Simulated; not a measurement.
Kr2+, 34 electrons, occupied as [Ar] 3d10 4s2 4p2 4f2 (not the ground configuration).

Method: Dirac Kohn-Sham, PW91, spin-unpolarised, spherical densities, point nucleus; open shells fill j = l - 1/2 first; computed with a radial shooting solver on a logarithmic mesh with Libxc functionals.

Energy parts (eV):
part                       energy
total                  -75847.245
kinetic                 77896.358
electron-nucleus      -181899.638
Hartree                 30760.758
exchange-correlation    -2604.723

Orbitals (lengths in bohr, moments of r in powers of bohr; r(90%) holds 90 % of the orbital's charge):
| orbital | occ. | eigenvalue (eV) | <r> | <r^2> | r(90%) | <r^4> |
|---|---|---|---|---|---|---|
| 1s1/2 | 2 | -14200.24 | 0.04148 | 0.002318 | 0.0742 | 0.00001385 |
| 2s1/2 | 2 | -1907.365 | 0.1832 | 0.03964 | 0.284 | 0.002720 |
| 2p1/2 | 2 | -1728.239 | 0.1573 | 0.03038 | 0.257 | 0.001861 |
| 2p3/2 | 4 | -1674.357 | 0.1613 | 0.03181 | 0.263 | 0.002021 |
| 3s1/2 | 2 | -306.5085 | 0.5296 | 0.3225 | 0.788 | 0.1643 |
| 3p1/2 | 2 | -243.1929 | 0.5325 | 0.3318 | 0.812 | 0.1850 |
| 3p3/2 | 4 | -235.2429 | 0.5429 | 0.3447 | 0.827 | 0.1994 |
| 3d3/2 | 4 | -124.7649 | 0.5497 | 0.3712 | 0.899 | 0.2878 |
| 3d5/2 | 6 | -123.4496 | 0.5535 | 0.3762 | 0.905 | 0.2954 |
| 4s1/2 | 2 | -59.2464 | 1.437 | 2.332 | 2.09 | 8.153 |
| 4p1/2 | 2 | -43.5911 | 1.600 | 2.912 | 2.35 | 13.11 |
| 4p3/2 | 0 | -42.6222 | 1.625 | 3.004 | 2.39 | 13.93 |
| 4d3/2 | 0 | -20.6577 | 2.228 | 5.766 | 3.40 | 55.71 |
| 4d5/2 | 0 | -20.5593 | 2.238 | 5.816 | 3.41 | 56.64 |
| 4f5/2 | 2 | -7.4844 | 4.513 | 23.34 | 6.79 | 876.3 |
| 4f7/2 | 0 | -7.4838 | 4.513 | 23.34 | 6.79 | 876.6 |
| 5s1/2 | 0 | -18.0341 | 3.389 | 12.85 | 4.83 | 234.5 |

The highest occupied level is 4f5/2 at -7.484 eV. The configuration is held as typed, so some empty levels lie below it. The density falls to 0.001 e/bohr^3 at r = 5.35 bohr. Summed over all electrons, <r^2> = 63.86 bohr^2, which gives a Langevin (diamagnetic) susceptibility term of -50.6 x 10^-6 cm^3/mol.

Run time: the run behind this took 0.14 s on one thread (processor not recorded).
